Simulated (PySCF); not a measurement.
C2H6GeO2, SMILES [CH3][Ge@@H]([OH])[CH]=O. Atoms are numbered in the order given.

```xyz
11

C      2.0713    -0.1373    -0.3082
Ge     0.2656     0.0503     0.4291
O     -0.4632     1.6224    -0.0537
C     -1.0810    -1.1804    -0.4509
O     -1.9956    -0.6414    -1.0520
H      2.7254     0.6564     0.1026
H      2.0412    -0.0388    -1.4101
H      2.4991    -1.1231    -0.0387
H      0.2536    -0.1036     1.9789
H     -1.2766     1.3696    -0.5467
H     -1.0120    -2.3124    -0.4156
```

Coordinates come from a PBE-D3(BJ)/def2-SVP optimisation. The structure was generated by enumeration; whether it is a known compound was not checked. One conformer was computed; it need not be the lowest.

The numbers are results of PBE/def2-TZVP (PySCF), not measurements.

Atomic charges (e):

```json
[
 {"atom": "C1", "IAO": "-0.69", "meta-Löwdin": "-0.55", "Mulliken": "-0.48", "Löwdin": "-0.50"},
 {"atom": "Ge2", "IAO": "0.89", "meta-Löwdin": "0.76", "Mulliken": "0.39", "Löwdin": "0.40"},
 {"atom": "O3", "IAO": "-0.75", "meta-Löwdin": "-0.71", "Mulliken": "-0.53", "Löwdin": "-0.24"},
 {"atom": "C4", "IAO": "0.03", "meta-Löwdin": "0.08", "Mulliken": "0.02", "Löwdin": "-0.41"},
 {"atom": "O5", "IAO": "-0.34", "meta-Löwdin": "-0.34", "Mulliken": "-0.23", "Löwdin": "0.12"},
 {"atom": "H6", "IAO": "0.17", "meta-Löwdin": "0.14", "Mulliken": "0.15", "Löwdin": "0.14"},
 {"atom": "H7", "IAO": "0.17", "meta-Löwdin": "0.14", "Mulliken": "0.15", "Löwdin": "0.13"},
 {"atom": "H8", "IAO": "0.16", "meta-Löwdin": "0.13", "Mulliken": "0.14", "Löwdin": "0.13"},
 {"atom": "H9", "IAO": "-0.09", "meta-Löwdin": "-0.07", "Mulliken": "-0.01", "Löwdin": "-0.04"},
 {"atom": "H10", "IAO": "0.35", "meta-Löwdin": "0.33", "Mulliken": "0.31", "Löwdin": "0.17"},
 {"atom": "H11", "IAO": "0.11", "meta-Löwdin": "0.08", "Mulliken": "0.09", "Löwdin": "0.10"}
]
```
